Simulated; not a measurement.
```yaml
crystal:
  periodic: [false, false, false]
  atoms:
    - {symbol: O, position_ang: [-0.898778, 0.885828, 0.928868]}
    - {symbol: Si, position_ang: [0.613699, 0.569606, 0.208044]}
    - {symbol: Ge, position_ang: [1.508374, -1.437455, 1.130695]}
    - {symbol: C, position_ang: [0.005548, 0.470092, -1.521549]}
    - {symbol: Ga, position_ang: [-1.952678, 0.600153, -1.022534]}
    - {symbol: H, position_ang: [-1.071929, 0.835423, 1.869946]}
    - {symbol: H, position_ang: [1.511340, 1.712765, 0.536235]}
    - {symbol: H, position_ang: [1.467620, -1.403620, 2.671494]}
    - {symbol: H, position_ang: [0.701737, -2.661208, 0.663793]}
    - {symbol: H, position_ang: [2.973469, -1.627790, 0.702919]}
    - {symbol: H, position_ang: [0.332381, 1.302896, -2.145255]}
    - {symbol: H, position_ang: [0.238581, -0.472566, -2.017454]}
    - {symbol: H, position_ang: [-2.694843, 1.968970, -1.220188]}
    - {symbol: H, position_ang: [-2.734490, -0.743105, -0.785026]}
basis:
  gaussian: {orbitals: LANL2DZ}
magnetization: {spin_polarized: true, initial_magnetization: 2}
hamiltonian: {xc: {name: B2PLYP}}
```

```sh
$ dft run in.yaml --threads 2 --pin off --events-out ev --progress --plain --max-ram 32768MiB --backend cpu
```

Shortened log:

```
Error: <dir> can't be read: No such file or directory (os error 2)
```
